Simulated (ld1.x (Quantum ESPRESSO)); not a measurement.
**Plane-wave convergence, TM semilocal potential for Mg (Z = 12)**

magnesium (Mg), norm-conserving Troullier–Martins (semilocal form), made with ld1.x (Quantum ESPRESSO) 7.5 (LDA (PZ), non-relativistic). Core [He], reference 2s2 2p6 3s1 3p0 (charge +1). Waves: 2s (bound): rc 0.95 bohr; 2p (bound): rc 0.65 bohr. Local part: the p channel. Core correction: a·sin(br)/r model core inside 0.65 bohr.

Occupied shells without a wave of their own: 3s. They enter only through the test configuration that unscreens the potential, and ld1.x also counts them in the model core charge.

The pseudo-atom Hamiltonian at the reference potential is diagonalised in spherical Bessel functions j_l(qr) that vanish at 20 bohr, with q² up to the cutoff. All-electron valence levels (Ry): 2s -6.4748, 3s -0.8459, 2p -4.1044, 3p -0.5269.

Problem. How do the lowest levels (Ry) of each channel move with the cutoff, and are there ghosts?

Solution.

| cutoff (Ry) | s #1 | s #2 | p #1 | p #2 | p #3 | Σ f·Δε (mRy) |
| --- | --- | --- | --- | --- | --- | --- |
| 8 | -5.1909 | -0.7140 | -1.0748 | -0.2706 | -0.0935 | 20891.5 |
| 15 | -6.0767 | -0.8028 | -1.4517 | -0.3276 | -0.1104 | 16769.7 |
| 25 | -6.4131 | -0.8456 | -1.8471 | -0.3731 | -0.1221 | 13681.8 |
| 35 | -6.4544 | -0.8542 | -2.1877 | -0.4049 | -0.1299 | 11547.3 |
| 50 | -6.4570 | -0.8552 | -2.5786 | -0.4359 | -0.1374 | 9195.1 |
| 70 | -6.4670 | -0.8554 | -3.0038 | -0.4650 | -0.1443 | 6624.2 |
| 100 | -6.4738 | -0.8558 | -3.5048 | -0.4950 | -0.1513 | 3603.7 |
| 140 | -6.4743 | -0.8559 | -3.8488 | -0.5134 | -0.1557 | 1539.1 |
| 180 | -6.4747 | -0.8559 | -4.0157 | -0.5219 | -0.1577 | 536.8 |
| 260 | -6.4748 | -0.8559 | -4.1008 | -0.5262 | -0.1587 | 25.9 |
| 400 | -6.4748 | -0.8559 | -4.1051 | -0.5264 | -0.1587 | 0.0 |

Result: no extra level below or beside the all-electron valence levels (s, p tested); the semilocal form is local in each channel, so this says nothing of the separable form that plane-wave codes build from it; 10 mRy is reached at 300 Ry and 1 mRy at over 300 Ry.

ld1.x takes every shell without a wave as core, so the model core holds the 3s electrons as well and exchange and correlation see them twice. This cancels in the reference configuration, but the file is broken for other ones, and its errors say nothing about a proper core correction. Its largest configuration-test error is -609 meV.

The calculation behind this took 1 s on one thread (processor not recorded).
